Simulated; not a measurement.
Polarisabilities and homonuclear dispersion coefficients (atomic units). Level of theory: non-relativistic Kohn-Sham, LDA (Slater exchange, Perdew-Wang correlation), spin-polarised, spherical densities, point nucleus; open shells are filled with parallel spins first (spin-orbit coupling, left out, can overturn this in heavy ions) (a radial shooting solver on a logarithmic mesh with Libxc functionals). Response by self-consistent Sternheimer equations with the Hartree and adiabatic LDA kernel. For heavy and open-shell atoms this level of theory can miss by tens of per cent. "Uncoupled" leaves out the induced potential. Quadrupole and octupole values are given only where no p, d or f shell is open. The Sternheimer factor gamma scales a distant field gradient at the nucleus by 1 - gamma.

| species | configuration | alpha1 (bohr^3) | alpha1, uncoupled | alpha2 (bohr^5) | alpha3 (bohr^7) | C6 | C8 | Sternheimer gamma | recommended alpha1 |
|---|---|---|---|---|---|---|---|---|---|
| Al+ | [Ne] 3s2 | 23.48 | 40.45 | 126.4 | 1085 | 117.0 | 3844 | -0.739 | - |
| Zr2+ | [Kr] 4d2 | 11.95 | 16.07 | - | - | 59.19 | - | - | - |
| Br | [Ar] 3d10 4s2 4p5 | 22.19 | 33.74 | - | - | 179.8 | - | - | 21 +/- 1 |
| Tc | [Kr] 4d5 5s2 | 84.82 | 165.5 | - | - | 968.7 | - | - | 79 +/- 10 |
| Ar | [Ar] | 12.00 | 17.97 | 61.57 | 692.1 | 70.49 | 1906 | -32.9 | 11.083 +/- 0.007 |
| Nb2+ | [Kr] 4d3 | 11.08 | 15.23 | - | - | 57.76 | - | - | - |
| S | [Ne] 3s2 3p4 | 21.22 | 31.87 | - | - | 146.4 | - | - | 19.4 +/- 0.1 |
| N3+ | [He] 2s2 | 2.108 | 3.973 | 1.495 | 3.128 | 2.065 | 11.44 | 0.365 | - |
| Pd | [Kr] 4d10 | 28.39 | 45.31 | 459.7 | 4976 | 203.4 | 8796 | -20.7 | 26.14 +/- 0.1 |

Recommended values: Schwerdtfeger and Nagle, table of static dipole polarisabilities (2023 update), measured or computed.

Beside tabulated values, note that relativity, absent from the non-relativistic runs, is large for the heavy elements.

Timing: 9 timed runs behind this took 0.17 to 1.2 s of wall time each (median 1.1 s), on one thread (processor not recorded).
